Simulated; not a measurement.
Species: Cd3+. Configuration: [Kr] 4d7 5d2 (not the ground configuration). All-electron calculation, Dirac Kohn-Sham, PBEsol, spin-unpolarised, spherical densities, point nucleus; open shells fill j = l - 1/2 first. Program: a radial shooting solver on a logarithmic mesh with Libxc functionals.

Normalised radial functions P(r) = r R(r) (large component), r in bohr:

```
   r/bohr * 4s1/2 (the largest magnitude, 1.25, reaches the edge; | marks zero)
 0.001207                             |*
 0.001623                             | *
 0.002165                             | *
  0.00291                             |  *
 0.003882                             |  *
 0.005219                             |   *
  0.00696                             |    *
 0.009358                             |     *
  0.01248                             |     *
  0.01678                             |     *
  0.02238                             |    *
  0.02985                             |  *
  0.04014                            *|
  0.05353                        *    |
  0.07197                    *        |
  0.09599                   *         |
   0.1291                        *    |
   0.1721                             |   *
   0.2314                             |             *
   0.3087                             |             *
    0.415                             | *
   0.5535             *               |
   0.7442  *                          |
   0.9925      *                      |
    1.334                 *           |
     1.78                         *   |
    2.393                            *|
    3.192                             *
    4.291                             *
    5.723                             *
    7.694                             *
    10.26                             *
```

4s1/2: eigenvalue -159.83 eV, 3 radial nodes at r = 0.0382, 0.153, 0.426 bohr, <r> = 0.867 bohr, 90 % of the charge inside 1.25 bohr.

The run behind this took 0.21 s (wall time) on one thread (processor not recorded).
